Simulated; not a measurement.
Ionisation ladder of einsteinium, from Es2+ to Es23+. Each ion is in the ground configuration listed by NIST, and IE = E(next ion) - E(this ion). Calculated with a radial shooting solver on a logarithmic mesh with Libxc functionals: scalar-relativistic Kohn-Sham, SCAN, spin-polarised, spherical densities, finite nucleus; open shells are filled with parallel spins first (spin-orbit coupling, left out, can overturn this in heavy ions); meta-GGA in the generalised Kohn-Sham scheme; Fermi nuclear charge, rms radius 5.85 fm (estimated from 0.836 A^(1/3) + 0.57 fm).

\begin{tabular}{lrrrrrrrr}
species & configuration & IE, Delta-SCF (eV) & -e(HOMO) (eV) & HOMO & <r> HOMO (bohr) & IE, NIST (eV) & kind & error (eV) \\ \hline
Es2+ & [Rn] 5f11 & 25.208 & 18.110 & 5f down & 1.15 & 22.7 & semi-emp. & +2.508 \\
Es3+ & [Rn] 5f10 & 40.249 & 32.453 & 5f down & 1.10 & 38.8 & semi-emp. & +1.449 \\
Es4+ & [Rn] 5f9 & 56.578 & 48.162 & 5f down & 1.06 & 54 & theory & +2.478 \\
Es5+ & [Rn] 5f8 & 74.021 & 65.074 & 5f down & 1.02 & 71 & theory & +3.021 \\
Es6+ & [Rn] 5f7 & 98.710 & 88.953 & 5f up & 0.982 & 97 & theory & +1.710 \\
Es7+ & [Rn] 5f6 & 118.70 & 108.52 & 5f up & 0.958 & 113 & theory & +5.8 \\
Es8+ & [Rn] 5f5 & 139.50 & 128.93 & 5f up & 0.937 & 137 & theory & +2.5 \\
Es9+ & [Rn] 5f4 & 150.90 & 149.37 & 6p down & 1.35 & 157 & theory & -6.1 \\
Es10+ & [Hg] 5f7 6p2 & 169.64 & 158.71 & 5f up & 0.940 & 180 & theory & -10.4 \\
Es11+ & [Hg] 5f6 6p2 & 191.97 & 180.68 & 5f up & 0.920 & 206 & theory & -14.0 \\
Es12+ & [Hg] 5f5 6p2 & 215.02 & 199.88 & 6p up & 1.31 & 231 & theory & -16.0 \\
Es13+ & [Hg] 5f4 6p2 & 227.95 & 219.32 & 6p up & 1.28 & 252 & theory & -24.1 \\
Es14+ & [Hg] 5f4 6p1 & 244.84 & 236.90 & 6p up & 1.26 & 270 & theory & -25.2 \\
Es15+ & [Hg] 5f4 & 279.09 & 266.73 & 5f up & 0.865 & 294 & theory & -14.9 \\
Es16+ & [Hg] 5f3 & 304.26 & 291.62 & 5f up & 0.850 & 317 & theory & -12.7 \\
Es17+ & [Hg] 5f2 & 329.97 & 317.07 & 5f up & 0.836 & 342 & theory & -12.0 \\
Es18+ & [Hg] 5f1 & 356.14 & 343.04 & 5f up & 0.822 & 367 & theory & -10.9 \\
Es19+ & [Hg] & 402.53 & 393.59 & 6s & 1.05 & 398 & theory & +4.5 \\
Es20+ & [Xe] 4f14 5d10 6s1 & 425.08 & 416.02 & 6s up & 1.04 & 421 & theory & +4.1 \\
Es21+ & [Xe] 4f14 5d10 & 584.32 & 569.38 & 5d & 0.699 & 576 & theory & +8.3 \\
Es22+ & [Xe] 4f14 5d9 & 615.29 & 600.24 & 5d down & 0.692 & 606 & theory & +9.3 \\
Es23+ & [Xe] 4f14 5d8 & 646.49 & 631.35 & 5d down & 0.686 & 638 & theory & +8.5 \\
\end{tabular}

Reference values: NIST Atomic Spectra Database (exp. = measured, semi-emp. = semi-empirical, theory = theoretical value adopted there). Errors are taken from the NIST values before rounding. The ionisation energy per charge of the ion left behind rises most, in proportion, at Es21+ ([Xe] 4f14 5d10), from 20.242 to 26.560 eV. Open shells are spherical and high-spin; term and fine-structure splittings are not resolved. Spin-orbit splitting is averaged out at the scalar-relativistic level.

Run times: 23 timed runs behind this took 0.33 to 0.47 s of wall time each (median 0.38 s), on one thread (processor not recorded).
